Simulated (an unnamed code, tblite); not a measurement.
Removing and adding an electron: cis-TiMe2(acac)2 (C₁₂H₂₀O₄Ti). Total charge 0; singlet. Geometry: PBE-D4/def2-SVP. The unnamed code, gas phase; energy differences of separate SCF runs; the oxidised species was run as a doublet alone; the reduced species was run as a doublet alone.

```csv
atom,x (Å),y (Å),z (Å)
Ti1,-0.094,-0.891,-1.004
C2,-2.101,-1.438,-1.315
H3,-2.183,-1.655,-2.403
H4,-2.830,-0.657,-1.030
H5,-2.284,-2.364,-0.728
C6,0.824,-1.954,-2.554
H7,0.549,-1.535,-3.545
H8,0.514,-3.021,-2.510
H9,1.928,-1.902,-2.430
O10,-1.104,0.149,0.746
C11,-0.956,-0.085,1.971
C12,-1.672,0.816,2.959
C13,-0.172,-1.174,2.493
C14,0.432,-2.139,1.692
C15,1.180,-3.306,2.279
O16,0.389,-2.114,0.390
H17,-1.049,1.027,3.851
H18,-1.961,1.759,2.461
H19,-2.596,0.313,3.316
H20,-0.097,-1.286,3.584
H21,1.184,-3.295,3.384
H22,2.226,-3.297,1.907
H23,0.727,-4.253,1.922
O24,-0.567,0.740,-2.069
C25,-0.363,1.994,-1.895
C26,-1.158,2.918,-2.782
C27,0.574,2.504,-0.972
C28,1.443,1.647,-0.262
C29,2.595,2.200,0.539
O30,1.332,0.371,-0.279
H31,-0.903,3.983,-2.632
H32,-0.992,2.642,-3.843
H33,-2.239,2.767,-2.583
H34,0.720,3.590,-0.904
H35,2.612,3.305,0.557
H36,3.550,1.829,0.113
H37,2.539,1.810,1.576
```

The xTB rows come from tblite. Single mean-field runs in def2-TZVP are fitted with def2-universal-jkfit. HOMO above LUMO, or a gap near zero within one spin, warns that the state may not be the lowest or that an electron is smeared out.

| level | −HOMO (eV) | vertical IE (eV) | −LUMO (eV) | vertical EA (eV) | HOMO–LUMO gap (eV) | IE − EA (eV) | remarks |
| --- | --- | --- | --- | --- | --- | --- | --- |
| GFN1-xTB | 10.11 | 12.53 | 8.64 | 6.43 | 1.47 | 6.11 | – |
| GFN2-xTB | 8.50 | 11.07 | 7.29 | 5.10 | 1.21 | 5.96 | – |
| PBE-D4/def2-TZVP | 5.16 | 7.37 | 2.77 | 0.82 | 2.39 | 6.56 | HOMO above zero (-1 doublet), gap within one spin near zero (+1 doublet) |
| r2SCANh-D4/def2-TZVP | 5.88 | 7.68 | 2.27 | 0.69 | 3.61 | 6.99 | HOMO above zero (-1 doublet) |
| PBE0-D4/def2-TZVP | 6.43 | 7.84 | 1.82 | 0.65 | 4.61 | 7.19 | HOMO above zero (-1 doublet) |

   A HOMO above zero means that the electron is unbound at that level or that self-interaction error raises the level; the energy of removing that electron tells which. Raw xTB energy differences between charge states are shifted by several eV; the methods need an empirical correction for them. Sets without diffuse functions give affinities that are too small.

Wall times with 37 atoms in the input: PBE-D4/def2-TZVP single point in the unnamed code (3 runs), 5.5 to 8.5 s each on one NVIDIA H100 GPU, with 2 threads; PBE0-D4/def2-TZVP single point in the unnamed code (3 runs), 4.7 to 14 s each on one NVIDIA H100 GPU, with 2 threads; r2SCANh-D4/def2-TZVP single point in the unnamed code (3 runs), 7 to 13 s each on one NVIDIA H100 GPU, with 2 threads. They ran on 2 threads of AMD EPYC 7R13, plus one NVIDIA H100 GPU. Each time covers all that its run computed. The hosts and some GPUs were shared, and the unnamed code was a development build.
